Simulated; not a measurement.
Task: The table gives one normalised radial function P(r) = r R(r) (large component) of Fm in [Rn] 5f12 7s2 (r in bohr). Method: Dirac Kohn-Sham, PBEsol, spin-unpolarised, spherical densities, point nucleus; open shells are shared between the two j in proportion to 2j + 1; speed of light set to 205.554 atomic units (1.5 times the physical value, a model run); computed with a radial shooting solver on a logarithmic mesh with Libxc functionals.

| r | P |
|---|---|
| 0.003003 | 0.0001 |
| 0.004135 | 0.0003 |
| 0.00574 | 0.0007 |
| 0.007969 | 0.0017 |
| 0.01097 | 0.0038 |
| 0.01523 | 0.0084 |
| 0.02115 | 0.0176 |
| 0.02912 | 0.0341 |
| 0.04043 | 0.0604 |
| 0.05612 | 0.0916 |
| 0.07729 | 0.1076 |
| 0.1073 | 0.0748 |
| 0.1489 | -0.0256 |
| 0.2051 | -0.1318 |
| 0.2847 | -0.1199 |
| 0.3953 | 0.0585 |
| 0.5443 | 0.2199 |
| 0.7556 | 0.1442 |
| 1.049 | -0.1475 |
| 1.445 | -0.4256 |
| 2.005 | -0.5561 |
| 2.784 | -0.5297 |
| 3.834 | -0.4278 |
| 5.322 | -0.2878 |
| 7.387 | -0.1461 |
| 10.17 | -0.0549 |
| 14.12 | -0.0129 |

Which n and l does it have? It may be an empty orbital.

Result: n = 6, l = 2: the number of nodes gives n - l - 1 = 3, the rise at small r points to l (for j = l - 1/2 the large component starts as r^gamma with gamma = sqrt(l^2 - (Z/c)^2) = 1.94 and the r^(l+1) term takes over further out; the orbital of l - 1 with the same j starts with the same power, but with a larger coefficient, and does not steepen), and the extent must fit the shell. The curve is that of 6d3/2; the two j differ most near the nucleus, where j = l - 1/2 has the larger amplitude, and in heavy atoms j = l - 1/2 is also the more compact. 6d3/2 (empty): eigenvalue -1.632 eV, 3 radial nodes at r = 0.139, 0.361, 0.902 bohr, <r> = 3.38 bohr, 90 % of the charge inside 5.66 bohr.

The calculation behind this took 0.26 s of wall time on one thread (processor not recorded).
